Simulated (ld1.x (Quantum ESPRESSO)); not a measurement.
## How hard is this hydrogen PAW potential?

hydrogen, PAW, made with ld1.x (Quantum ESPRESSO) 7.5 (PW91, scalar-relativistic). Core none, reference 1s1. Waves: 1s (bound): rcut 0.85, rcutus 0.90 bohr; 1s channel at 1.2 Ry: rcut 0.85, rcutus 0.90 bohr; 2p channel at 0.35 Ry: rcut 0.75, rcutus 0.90 bohr; 2p channel at 1.1 Ry: rcut 0.75, rcutus 0.90 bohr. Local part: all-electron potential smoothed inside 0.75 bohr (lloc = -2). Core correction: none. Augmentation charge: GAUSS, radius 0.65 bohr.

The pseudo-atom Hamiltonian at the reference potential is diagonalised in spherical Bessel functions j_l(qr) that vanish at 20 bohr, with q² up to the cutoff. All-electron valence levels (Ry): 1s -0.4811.

**Question.** How do the lowest levels (Ry) of each channel move with the cutoff, and are there ghosts?

**Answer.**

```csv
cutoff (Ry),s #1,p #1,p #2,d #1,d #2,f #1,f #2,Σ f·Δε (mRy)
8,-0.4280,0.0325,0.0972,0.0809,0.1892,0.1216,0.2657,53.1
12,-0.4521,0.0325,0.0971,0.0809,0.1892,0.1216,0.2657,28.9
18,-0.4685,0.0325,0.0971,0.0809,0.1892,0.1216,0.2657,12.5
30,-0.4779,0.0325,0.0971,0.0809,0.1892,0.1216,0.2657,3.2
40,-0.4803,0.0325,0.0971,0.0809,0.1892,0.1216,0.2657,0.8
50,-0.4809,0.0325,0.0971,0.0809,0.1892,0.1216,0.2657,0.2
400,-0.4811,0.0325,0.0971,0.0809,0.1892,0.1216,0.2657,0.0
```

Result: no extra level below or beside the all-electron valence levels (s, p, d, f tested); 10 mRy is reached at 21 Ry and 1 mRy at 40 Ry.

The calculation behind this needed 0.48 s of wall time on one thread (processor not recorded).
